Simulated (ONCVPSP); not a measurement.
# nobelium (No), ONCV: configuration errors across variants

- Element: No (Z = 102)
- Generator: ONCVPSP 4.0.1
- Type: optimised norm-conserving Vanderbilt (ONCV)
- Functional: LDA (Perdew-Wang 92)
- Relativity: scalar-relativistic
- Frozen core: [Xe] 4f14 5d10
- Valence charge: 24
- Reference configuration: 5f14 6s2 6p6 7s2
- Partial waves: 6s+7s: rc 1.80 bohr, ncon 3, nbas 7, qcut 5.2 1/bohr, 2 projectors; 6p: rc 1.85 bohr, ncon 4, nbas 8, qcut 8.2 1/bohr, 2 projectors, debl 0.9 Ha; d scattering state at 0.12 Ha: rc 1.50 bohr, ncon 4, nbas 8, qcut 7.5 1/bohr, 2 projectors, debl 1.9 Ha; 5f: rc 1.35 bohr, ncon 3, nbas 8, qcut 12.3 1/bohr, 2 projectors, debl 3.6 Ha
- Local potential: polynomial inside 1.30 bohr (lpopt 5, dvloc0 0 Ha)
- Core correction: Teter function, fcfact 3.25, rcfact 1.75

In the p channel the program set the typed energies aside and used -0.950, 0.250 Ha.

All-electron excitation energies from the reference (eV): (1) 5f14 6s2 6p6 7s1 7.163; (2) 5f14 6s2 6p6 7s0 20.365; (3) 5f13 6s2 6p6 7s0 49.351; (4) 5f14 6s2 6p6 7s0 7p1 12.070.

1 further variants failed, have other tests or too few solved ones, and are left out.

A true bound ghost makes a file unfit for plane-wave use even where its test errors are small: the radial tests pick states by their node count and pass the ghost by.

Errors AE − PS in meV (a dash: test not solved or not reliable):

| change | (1) | (2) | (3) | (4) | bound ghosts | GHOST(+) flags above zero |
| --- | --- | --- | --- | --- | --- | --- |
| base | -5.3 | -15 | -2.3 | -9.9 | d | s, p |
| s: qcut 3 | -5.1 | -16 | – | -11 | d | s, p |
| s: qcut 3.5 | -5.2 | -16 | – | -11 | d | s, p |
| s: qcut 4.1 | -5.2 | -16 | – | -11 | d | s, p |
| s: qcut 4.8 | -5.3 | -16 | -3.9 | -10 | d | s, p |
| s: qcut 5.1 | -5.3 | -15 | -2.7 | -10 | d | s, p |
| s: qcut 5.8 | -5.3 | -15 | +0.1 | -9.6 | d | s, p |
| s: qcut 6.3 | -5.3 | -15 | +1.8 | -9.3 | d | s, p |
| s: qcut 6.7 | -5.3 | -15 | +3.1 | -9.3 | d | s, p |

Q: Give the same row for: s: qcut 7.3.

A: -5.4, -15, –, -9.4; bound ghosts: d; GHOST(+) flags above zero: s, p.

Time and hardware: 10 timed runs behind this took 5.9 to 6.2 s of wall time each (median 6 s), on one thread (processor not recorded).
